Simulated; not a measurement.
Basis-set extrapolation for `C=[N][AlH][NH2]` (PBE0-D4/def2-TZVP geometry, frozen core). Multiplicity 1, RHF reference.

```
                      def2-TZVPP   def2-QZVPP
                 HF  -391.706445  -391.721259
    MP2 correlation    -0.651462    -0.697325
CCSD(T) correlation    -0.708811      not run
```

Energies in hartree. Use E(X) = E(∞) + A·exp(−7.88·√X) for Hartree–Fock and E(X) = E(∞) + B·X^(−2.97) for correlation, with X = 3 and 4, and add CCSD(T) minus MP2 of the smaller set to the MP2 limit.

Q: What is the CCSD(T) energy at the basis-set limit?

A: HF limit: -391.721259 + (-0.014814) × 0.13774 = -391.72330. MP2 limit: -0.697325 + (-0.045863) × 0.74074 = -0.73130. Higher-order term: -0.708811 − (-0.651462) = -0.05735. Total: -392.51195 hartree, 2.63 eV below CCSD(T)/def2-TZVPP.

Wall times of runs on this molecule (9 atoms): PBE0-D4/def2-TZVPP single point, 2.9 s; PBE0-D4/def2-TZVP vibrational analysis, 2 min. They ran on 2 threads of Arm Neoverse V1. The hosts were shared, so the times are rough. The program was a development build.
